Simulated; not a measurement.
Basis-set extrapolation for CH5BO2Si (`O=CBO[SiH3]`) (PBE0-D4/def2-TZVP geometry, frozen core). Multiplicity 1, RHF reference.

```json
{"": "HF", "def2-TZVPP": "-504.287250", "def2-QZVPP": "-504.306757"}
{"": "MP2 correlation", "def2-TZVPP": "-0.837679", "def2-QZVPP": "-0.900959"}
{"": "CCSD(T) correlation", "def2-TZVPP": "-0.908188", "def2-QZVPP": "not run"}
```

Energies in hartree. Use E(X) = E(∞) + A·exp(−7.88·√X) for Hartree–Fock and E(X) = E(∞) + B·X^(−2.97) for correlation, with X = 3 and 4, and add CCSD(T) minus MP2 of the smaller set to the MP2 limit.

Question: What is the CCSD(T) energy at the basis-set limit?

Answer: HF limit: -504.306757 + (-0.019507) × 0.13774 = -504.30944. MP2 limit: -0.900959 + (-0.063280) × 0.74074 = -0.94783. Higher-order term: -0.908188 − (-0.837679) = -0.07051. Total: -505.32778 hartree, 347.5 kJ/mol below CCSD(T)/def2-TZVPP.

Wall times of runs on this molecule (10 atoms): PBE0-D4/def2-TZVPP single point, 2.2 s; MP2/def2-QZVPP single point, 18 s; PBE0-D4/def2-TZVP relaxation, 24 s; PBE0-D4/def2-TZVP vibrational analysis, 1.9 min. They ran on 4 threads (processor not recorded). The program was a development build.
